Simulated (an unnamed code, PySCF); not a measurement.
Complex: HF (SMILES F) (first 2 atoms) with CH6Si (SMILES C[SiH3]); geometry from B3LYP-D3(BJ)/def2-TZVP, rigid monomers moved along the line of their centres of mass till H2···H8 is 2.29 Å.
(charge 0, multiplicity 1):
```xyz
10

F      0.46225     0.63421    -0.36073
H      0.76977     0.16003     0.38074
C     -1.33240     0.35940     3.29524
Si     0.16536    -0.69847     3.65858
H     -1.03581     1.36859     3.00594
H     -1.97278     0.42999     4.17628
H     -1.91932    -0.06346     2.47863
H      1.03922    -0.79147     2.44840
H     -0.20923    -2.08614     4.01283
H      1.00134    -0.12358     4.73656
```

Monomers are frozen at their geometry in the pair; levels with a basis set take the counterpoise correction.

Frozen-core correlation. CBS(a, b) extrapolates the correlation energy as X⁻³ and adds the Hartree–Fock energy of set b.

Run with the unnamed code; PySCF for the dispersion terms. Values without a source in brackets are computed.

PBE/def2-TZVPPD gives -7.3 kJ/mol for the interaction energy.

Task: Where do these levels fall relative to PBE: PBE-D3(BJ)/def2-TZVPPD, r2SCAN/def2-TZVPPD, PBE0/def2-TZVPPD, wB97M-V/def2-TZVPPD, MP2/CBS(aug-cc-pV(D+d)Z, aug-cc-pV(T+d)Z), MP2/CBS(aug-cc-pV(D+d)Z, aug-cc-pV(T+d)Z) + ΔCCSD(T)/aug-cc-pV(D+d)Z.

Result: PBE-D3(BJ)/def2-TZVPPD -1.9; r2SCAN/def2-TZVPPD 0.2; PBE0/def2-TZVPPD 0.7; wB97M-V/def2-TZVPPD -0.1; MP2/CBS(aug-cc-pV(D+d)Z, aug-cc-pV(T+d)Z) 0.3; MP2/CBS(aug-cc-pV(D+d)Z, aug-cc-pV(T+d)Z) + ΔCCSD(T)/aug-cc-pV(D+d)Z 0.1 kJ/mol. 4 of 6 lie above PBE; the widest gap is to PBE-D3(BJ)/def2-TZVPPD.
